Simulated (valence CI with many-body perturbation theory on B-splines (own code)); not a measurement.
**Forbidden lines of Bh36+**

Level of theory: configuration interaction combined with many-body perturbation theory (CI+MBPT): three valence electrons over a frozen Dirac-Fock core [Xe] 4f14, a basis of 9 s, 9 p, 10 d, 8 f, 5 g, 3 h, 1 i functions for each j, with the one-electron correlation potential Σ1, the two-electron term Σ2, the three-electron term Σ3, Breit, model QED; selected CI, second order for the rest (own B-spline code, finite nucleus).

The last digits are not significant, and no measured levels were compared; by estimate large intervals hold to a few tenths of a per cent, small ones and those within an open d or f shell to about a per cent. Only levels of the ground parity were solved; by the run's estimate the other parity begins above the list, which can be wrong where configurations are misplaced.

Lines 1 to 50 of 52 in falling wavelength, among levels below 813110 cm⁻¹, chosen from the decays that carry over 1 % of a level's rate. Wavelengths and rates use the calculated energies. Electric multipoles are in the length gauge, E1 and E2 with the static RPA response of the core. Weak lines are less certain than strong ones. Lines between different terms over intervals too small for the method are left out, as are lines whose strength nearly cancels. The highest levels of a list are the least certain.

Levels are named by their leading jj configuration (3d3/2^4 stands for four electrons in 3d with j = 3/2), which in mixed levels can hold well under half, so a name can repeat and another be missing. Letters in brackets count levels of one name in rising energy.

| λ vac (nm) | Upper | Lower | Type | A (s⁻¹) | Branch % |
| --- | --- | --- | --- | --- | --- |
| 385.9 | (5d3/2^2 5d5/2) J=9/2 | (5d3/2^2 5d5/2) J=5/2 [a] | E2 | 1.07e-04 | 100.0 |
| 383.6 | (5d3/2^2 5d5/2) J=7/2 | (5d3/2^2 5d5/2) J=5/2 [a] | M1 | 1.86e+02 | 23.8 |
| 144.1 | (5d3/2^2 5d5/2) J=5/2 [b] | (5d3/2^2 5d5/2) J=3/2 | M1 | 7.02e+02 | 3.4 |
| 121.9 | (5d3/2^2 5d5/2) J=5/2 [b] | (5d3/2^2 5d5/2) J=5/2 [a] | M1 | 2.64e+02 | 1.3 |
| 53.94 | (5d5/2^3) J=3/2 | (5d3/2 5d5/2^2) J=3/2 [b] | M1 | 1.52e+04 | 2.9 |
| 53.88 | (5d3/2 5d5/2^2) J=3/2 [a] | (5d3/2^2 5d5/2) J=5/2 [b] | M1 | 1.28e+04 | 2.6 |
| 51.58 | (5d3/2 5d5/2^2) J=5/2 [a] | (5d3/2^2 5d5/2) J=5/2 [b] | M1 | 6.49e+04 | 23.5 |
| 47.65 | (5d5/2^3) J=5/2 | (5d3/2 5d5/2^2) J=3/2 [b] | M1 | 3.56e+04 | 6.0 |
| 45.90 | (5d3/2 5d5/2^2) J=5/2 [b] | (5d3/2^2 5d5/2) J=5/2 [b] | M1 | 7.47e+04 | 46.7 |
| 45.84 | (5d3/2 5d5/2^2) J=7/2 [b] | (5d3/2^2 5d5/2) J=5/2 [b] | M1 | 2.12e+04 | 16.6 |
| 45.56 | (5d3/2 5d5/2^2) J=7/2 [a] | (5d3/2^2 5d5/2) J=7/2 | M1 | 8.22e+04 | 18.9 |
| 44.95 | (5d5/2^3) J=9/2 | (5d3/2 5d5/2^2) J=11/2 | M1 | 1.82e+04 | 3.6 |
| 44.63 | (5d3/2^2 5d5/2) J=5/2 [a] | (5d3/2^3) J=3/2 | M1 | 2.51e+05 | 100.0 |
| 43.01 | (5d3/2 5d5/2^2) J=9/2 | (5d3/2^2 5d5/2) J=7/2 | M1 | 9.35e+04 | 36.4 |
| 42.98 | (5d3/2 5d5/2^2) J=9/2 | (5d3/2^2 5d5/2) J=9/2 | M1 | 1.62e+05 | 63.2 |
| 42.86 | (5d5/2^3) J=3/2 | (5d3/2 5d5/2^2) J=5/2 [b] | M1 | 1.94e+04 | 3.7 |
| 42.24 | (5d3/2^2 5d5/2) J=3/2 | (5d3/2^3) J=3/2 | M1 | 1.95e+05 | 99.8 |
| 41.39 | (5d3/2 5d5/2^2) J=3/2 [a] | (5d3/2^2 5d5/2) J=1/2 | M1 | 5.13e+04 | 10.6 |
| 40.77 | (5d5/2^3) J=9/2 | (5d3/2 5d5/2^2) J=9/2 | M1 | 1.97e+05 | 39.4 |
| 40.73 | (5d3/2 5d5/2^2) J=7/2 [a] | (5d3/2^2 5d5/2) J=5/2 [a] | M1 | 3.53e+05 | 80.8 |
| 40.20 | (5d3/2 5d5/2^2) J=1/2 | (5d3/2^2 5d5/2) J=1/2 | M1 | 3.04e+05 | 93.0 |
| 40.02 | (5d3/2 5d5/2^2) J=5/2 [a] | (5d3/2^2 5d5/2) J=7/2 | M1 | 9.15e+03 | 3.3 |
| 39.98 | (5d3/2^2 5d5/2) J=1/2 | (5d3/2^3) J=3/2 | M1 | 7.25e+04 | 97.7 |
| 39.98 | (5d3/2^2 5d5/2) J=1/2 | (5d3/2^3) J=3/2 | E2 | 1.66e+03 | 2.2 |
| 39.98 | (5d3/2^2 5d5/2) J=7/2 | (5d3/2^3) J=3/2 | E2 | 5.97e+02 | 76.2 |
| 39.22 | (5d3/2 5d5/2^2) J=3/2 [a] | (5d3/2^2 5d5/2) J=3/2 | M1 | 2.94e+05 | 60.6 |
| 39.14 | (5d3/2 5d5/2^2) J=11/2 | (5d3/2^2 5d5/2) J=9/2 | M1 | 9.94e+04 | 99.4 |
| 38.86 | (5d5/2^3) J=3/2 | (5d3/2 5d5/2^2) J=5/2 [a] | M1 | 1.63e+05 | 31.3 |
| 38.82 | (5d5/2^3) J=5/2 | (5d3/2 5d5/2^2) J=7/2 [b] | M1 | 5.51e+04 | 9.2 |
| 38.79 | (5d5/2^3) J=5/2 | (5d3/2 5d5/2^2) J=5/2 [b] | M1 | 8.46e+04 | 14.2 |
| 38.71 | (5d5/2^3) J=9/2 | (5d3/2 5d5/2^2) J=7/2 [a] | M1 | 2.79e+05 | 55.7 |
| 38.68 | (5d5/2^3) J=3/2 | (5d3/2 5d5/2^2) J=1/2 | M1 | 1.27e+05 | 24.3 |
| 38.15 | (5d3/2 5d5/2^2) J=1/2 | (5d3/2^2 5d5/2) J=3/2 | M1 | 1.98e+04 | 6.0 |
| 37.99 | (5d3/2 5d5/2^2) J=5/2 [a] | (5d3/2^2 5d5/2) J=3/2 | M1 | 1.73e+05 | 62.6 |
| 37.65 | (5d5/2^3) J=3/2 | (5d3/2 5d5/2^2) J=3/2 [a] | M1 | 1.92e+05 | 36.9 |
| 37.62 | (5d3/2 5d5/2^2) J=3/2 [b] | (5d3/2^2 5d5/2) J=5/2 [b] | M1 | 1.54e+05 | 67.1 |
| 37.36 | (5d3/2 5d5/2^2) J=3/2 [a] | (5d3/2^2 5d5/2) J=5/2 [a] | M1 | 1.25e+05 | 25.8 |
| 36.51 | (5d3/2 5d5/2^2) J=5/2 [b] | (5d3/2^2 5d5/2) J=7/2 | M1 | 7.58e+04 | 47.4 |
| 36.48 | (5d3/2 5d5/2^2) J=7/2 [b] | (5d3/2^2 5d5/2) J=7/2 | M1 | 5.44e+04 | 42.7 |
| 36.46 | (5d3/2 5d5/2^2) J=7/2 [b] | (5d3/2^2 5d5/2) J=9/2 | M1 | 4.19e+04 | 32.9 |
| 36.24 | (5d3/2 5d5/2^2) J=5/2 [a] | (5d3/2^2 5d5/2) J=5/2 [a] | M1 | 2.76e+04 | 10.0 |
| 35.48 | (5d5/2^3) J=5/2 | (5d3/2 5d5/2^2) J=5/2 [a] | M1 | 1.57e+05 | 26.3 |
| 34.47 | (5d5/2^3) J=5/2 | (5d3/2 5d5/2^2) J=3/2 [a] | M1 | 1.70e+05 | 28.5 |
| 33.34 | (5d3/2 5d5/2^2) J=5/2 [b] | (5d3/2^2 5d5/2) J=5/2 [a] | M1 | 7.19e+03 | 4.5 |
| 33.31 | (5d3/2 5d5/2^2) J=7/2 [b] | (5d3/2^2 5d5/2) J=5/2 [a] | M1 | 7.22e+03 | 5.7 |
| 32.67 | (5d3/2^2 5d5/2) J=5/2 [b] | (5d3/2^3) J=3/2 | M1 | 1.88e+04 | 90.2 |
| 32.67 | (5d3/2^2 5d5/2) J=5/2 [b] | (5d3/2^3) J=3/2 | E2 | 8.70e+02 | 4.2 |
| 32.03 | (5d5/2^3) J=5/2 | (5d3/2 5d5/2^2) J=7/2 [a] | M1 | 8.95e+04 | 15.0 |
| 31.07 | (5d3/2 5d5/2^2) J=3/2 [b] | (5d3/2^2 5d5/2) J=7/2 | E2 | 2.58e+03 | 1.1 |
| 31.07 | (5d3/2 5d5/2^2) J=3/2 [b] | (5d3/2^2 5d5/2) J=1/2 | M1 | 3.57e+03 | 1.6 |

The run behind this needed 66 s (wall time) on one thread of Arm Neoverse V2. The host was shared with other jobs, which can slow a run.
